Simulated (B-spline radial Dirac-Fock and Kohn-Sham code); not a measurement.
## Scattering functions of Mt⁷⁴⁺

System: meitnerium as Mt⁷⁴⁺, [Ar] 3d10 4s2 4p5 (predicted ground configuration).

Input of the calculation (task.json; shells as n, l, electrons):

```json
{"items": [{
  "Z": 109,
  "q": 74,
  "cfg": [[1, 0, 2], [2, 0, 2], [2, 1, 6], [3, 0, 2], [3, 1, 6], [3, 2, 10], [4, 0, 2], [4, 1, 5]],
  "A": 277,
  "rrms": 6.0196,
  "do": ["scatter"],
  "s": [0.0, 0.05, 0.1, 0.15, 0.2, 0.25, 0.3, 0.35, 0.4, 0.45, 0.5, 0.6, 0.7, 0.8, 0.9, 1.0, 1.1, 1.2, 1.4, 1.6, 1.8, 2.0, 2.5, 3.0, 3.5, 4.0, 5.0, 6.0],
  "pz": [0, 0.1, 0.14, 0.21, 0.3, 0.43, 0.62, 0.9, 1.3, 1.9, 2.7, 3.9, 5.6, 8.1, 12.0, 17.0, 24.0, 35.0, 51.0, 73.0, 110.0],
  "hv_scatter": [1000, 5000, 10000, 17479.3, 20000, 30000, 500000, 1000000]
}]}
```

Command: `python xray_run.py task.json out`

Level of theory: Dirac-Fock densities; a radial atomic solver. f₀ is the Fourier transform of the spherical electron density, S the Waller-Hartree incoherent function, and s = sin θ/λ. The electron scattering factor follows from the Mott-Bethe formula f_e = 0.023934 Å⁻¹·(Z − f₀)/s².

```csv
s (Å⁻¹),f₀,S,f_e (Å)
0,35.000,0.000,–
0.05,34.987,0.013,708.572
0.1,34.948,0.054,177.237
0.15,34.882,0.120,78.841
0.2,34.791,0.213,44.403
0.25,34.675,0.331,28.462
0.3,34.534,0.473,19.803
0.35,34.369,0.639,14.581
0.4,34.179,0.826,11.192
0.45,33.967,1.035,8.868
0.5,33.733,1.262,7.206
0.6,33.203,1.768,5.039
0.7,32.596,2.333,3.732
0.8,31.921,2.942,2.883
0.9,31.189,3.585,2.299
1,30.408,4.250,1.881
1.1,29.589,4.927,1.571
1.2,28.742,5.609,1.334
1.4,26.999,6.963,1.001
1.6,25.249,8.278,0.783
1.8,23.546,9.539,0.631
2,21.930,10.735,0.521
2.5,18.399,13.417,0.347
3,15.601,15.649,0.248
3.5,13.370,17.514,0.187
4,11.525,19.143,0.146
5,8.673,21.971,0.096
6,6.802,24.335,0.068
```

f₀ starts at the number of electrons, 35, and has fallen to half at s ≈ 2.66 Å⁻¹. The sum of ⟨r²⟩ over the electrons is 0.7112 bohr². For an ion f_e diverges as s goes to zero, because of the net charge.
